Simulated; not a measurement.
Program: an electronic-structure code.

The input (input.yaml):

```yaml
crystal:
  lattice:
    - [5.76, 0.0, 0.0]
    - [0.0, 5.76, 0.0]
    - [0.0, 0.0, 5.76]
  atoms:
    - { symbol: Cr, position: [-0.00068138, 0.03231577, -0.0121568], spin: 1.5 }
    - { symbol: Cr, position: [0.51953822, 0.01371708, -0.02667294], spin: 1.5 }
    - { symbol: Cr, position: [0.00584062, 0.5249186, 0.00248846], spin: 1.5 }
    - { symbol: Cr, position: [0.01562135, 0.06609526, 0.48280008], spin: 1.5 }
    - { symbol: Cr, position: [0.22683846, 0.26777605, 0.29369939], spin: 1.5 }
    - { symbol: Cr, position: [0.58954007, 0.63108328, -0.09309427], spin: 1.5 }
    - { symbol: Cr, position: [0.50708343, 0.02635801, 0.4653362], spin: 1.5 }
    - { symbol: Cr, position: [0.76651674, 0.2870078, 0.22745692], spin: 1.5 }
    - { symbol: Cr, position: [-0.0104948, 0.53486108, 0.47756724], spin: 1.5 }
    - { symbol: Cr, position: [0.26074423, 0.7780436, 0.22948952], spin: 1.5 }
    - { symbol: Cr, position: [0.23839785, 0.31459004, 0.71522303], spin: 1.5 }
    - { symbol: Cr, position: [0.50762915, 0.54102985, 0.48841927], spin: 1.5 }
    - { symbol: Cr, position: [0.75881238, 0.75880695, 0.22156633], spin: 1.5 }
    - { symbol: Cr, position: [0.72584786, 0.28445831, 0.72754528], spin: 1.5 }
    - { symbol: Cr, position: [0.22253368, 0.79605957, 0.7364088], spin: 1.5 }
    - { symbol: Cr, position: [0.78915696, 0.77356283, 0.6756779], spin: 1.5 }
    - { symbol: Li, position: [0.41366583, 0.38858787, 0.03765852] }
magnetization:
  spin_polarized: true
basis:
  ecutwfc: 420.0
kpoints:
  mp_grid: { grid: [2, 2, 2] }
hamiltonian:
  xc: pbesol
scf:
  occupations: { method: fermi_dirac, width: 0.15 }
  lower_state_search: "off"
  max_iter: 67
md:
  timestep: 1
  n_steps: 25
  ensemble: berendsen
  temperature: 1260.0
  initial_velocities: maxwell_boltzmann
  seed: 485619
  friction: 0.02
```

Run as:

```bash
$ dft run input.yaml --threads 4 --pin off --max-ram 10240MiB --backend cpu --events-out ev --progress --plain --runs-dir out
```

Q: What happens when this is run?

A: The input was rejected before any iteration.

```
Error: YAML parse error: error: line 39 column 13: unknown variant `berendsen`, expected one of nve, nve_milne, nvt_langevin, nvt_nose_hoover, npt_langevin
  --> <input>:39:13
   |
37 |   timestep: 1
38 |   n_steps: 25
39 |   ensemble: berendsen
   |             ^ unknown variant `berendsen`, expected one of nve, nve_milne, nvt_langevin, nvt_nose_hoover, npt_langevin
40 |   temperature: 1260.0
41 |   initial_velocities: maxwell_boltzmann
```

Cost: the PBEsol dynamics run behind this (17 atoms in its input) lasted 0.03 s of wall time on 4 threads of Intel Xeon Platinum 8488C (Sapphire Rapids). The host was shared with other jobs. The program was a development build.
